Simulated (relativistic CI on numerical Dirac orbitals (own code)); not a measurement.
**Level scheme of Rg³⁸⁺**

Computed by Dirac-Coulomb-Breit CI, separate exchange-only KLI orbitals for each configuration, a model potential for QED, unscaled Slater integrals (own radial code, finite nucleus).

Configurations in the expansion (outside the closed core [Kr] 4d10 4f14): 5s2 5p6 5d5, 5s2 5p6 5d4 5f, 5s2 5p5 5d6, 5s2 5p6 5d3 5f 6s, 5s2 5p6 5d4 6p, 5s2 5p6 5d3 6s 6p, 5s2 5p6 5d3 6s2, 5s2 5p6 5d2 5f 6s2, 5s2 5p6 5d2 6s2 6p, 5p6 5d7, 5p5 5d8. Double excitations out of closed p, d and f shells are left out; levels of such configurations are missing from the list, as are those of other unlisted configurations, and high levels can miss mixing partners.

The lowest level is 5s2 5p6 5d5 2D_5/2, with 27 % of that term; Hund's rules for 5s2 5p6 5d5 give 6S with J = 5/2, of which the calculation keeps J, while another term leads.

```csv
No.,Configuration,Term,J,E (eV),%,Next component (%),Landé g
1,5s2 5p6 5d5,2D,5/2,0.000,27,23 4P,1.248
2,5s2 5p6 5d5,6S,5/2,32.304,31,22 2F,1.331
3,5s2 5p6 5d5,4G,7/2,36.360,30,25 2F,1.174
4,5s2 5p6 5d5,4D,3/2,36.867,38,26 4P,1.131
5,5s2 5p6 5d5,2H,11/2,37.247,46,29 4G,1.098
6,5s2 5p6 5d5,2G,9/2,38.919,36,23 4F,1.134
7,5s2 5p6 5d5,2D,5/2,40.190,39,22 4D,1.127
8,5s2 5p6 5d5,2F,7/2,41.583,40,37 2G,1.064
9,5s2 5p6 5d5,2S,1/2,41.590,35,35 4P,1.738
10,5s2 5p6 5d5,2D,3/2,47.656,66,17 4F,0.810
11,5s2 5p6 5d5,6S,5/2,68.168,38,26 2D,1.339
12,5s2 5p6 5d5,4D,7/2,71.445,52,43 4G,1.213
13,5s2 5p6 5d5,4G,11/2,71.966,51,49 2I,1.098
14,5s2 5p6 5d5,4G,9/2,72.495,65,34 2G,1.147
15,5s2 5p6 5d5,4D,1/2,73.739,79,19 2S,0.427
16,5s2 5p6 5d5,2I,13/2,74.109,100,,1.073
17,5s2 5p6 5d5,4P,3/2,74.376,54,36 4F,1.164
18,5s2 5p6 5d5,2F,5/2,74.792,42,33 4D,1.025
19,5s2 5p6 5d5,2H,9/2,76.846,52,47 4F,1.107
20,5s2 5p6 5d5,2G,7/2,77.704,61,36 2F,0.990
21,5s2 5p6 5d5,4F,5/2,77.959,66,26 2D,1.056
22,5s2 5p6 5d5,2D,3/2,78.260,82,17 4D,0.869
23,5s2 5p6 5d5,4P,1/2,80.257,49,44 2P,1.745
24,5s2 5p6 5d5,2G,7/2,80.571,49,31 2F,1.033
25,5s2 5p6 5d5,2G,9/2,83.518,81,10 2H,1.107
26,5s2 5p6 5d5,2P,3/2,88.212,74,23 2D,1.184
27,5s2 5p6 5d5,2D,5/2,89.801,82,9 2F,1.181
28,5s2 5p6 5d5,4P,5/2,107.955,33,25 2F,1.260
29,5s2 5p6 5d5,2F,7/2,111.345,28,26 4F,1.186
30,5s2 5p6 5d5,4D,3/2,112.090,32,27 2D,1.023
```

Energies count from the lowest computed level.

The mean weight of the leading LS term, summed over parents, in these 30 levels is 52 %, and that of the leading jj configuration (from the same eigenvectors) 99 %, so jj coupling describes them better and the LS labels are nominal.

At this charge energies of transitions that change n are usually good to better than 1 %, and those within a shell (Δn = 0) to a few per cent. Terms inside the open d or f shell come out 10 to 20 % too wide with unscaled integrals.

LS names give the leading component of a level, which can be under half, so a name can repeat, a term be missing and a line seem to break the LS rules.

The calculation behind this took 2 s of wall time on one thread of Arm Neoverse N1. The host was shared with other jobs, which can slow a run.
